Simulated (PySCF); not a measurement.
**Correlation energy of Se²⁺ (selenium, charge +2)**

[Ar] 3d10 4s1 4p3, high-spin 5S determinant (an excited configuration). Computed with PySCF 2.14 in aug-cc-pVQZ-DK (8s7p5d3f2g, 93 functions), with the spin-free X2C one-electron Hamiltonian (Gaussian nucleus). Frozen: [Ar] 3d10; 4 electrons correlated.

```
  level  correlation energy (mhartree)
   CCSD                         -26.58
    (T)                          -0.29
CCSD(T)                         -26.87
```

Diagnostics: T1 = 0.00096, D1 = 0.0027, largest double amplitude 0.030.

Problem. Is a single reference adequate?

Solution. Yes, within this model without spin-orbit coupling: T1 lies below 0.03 and no double amplitude reaches 0.07.
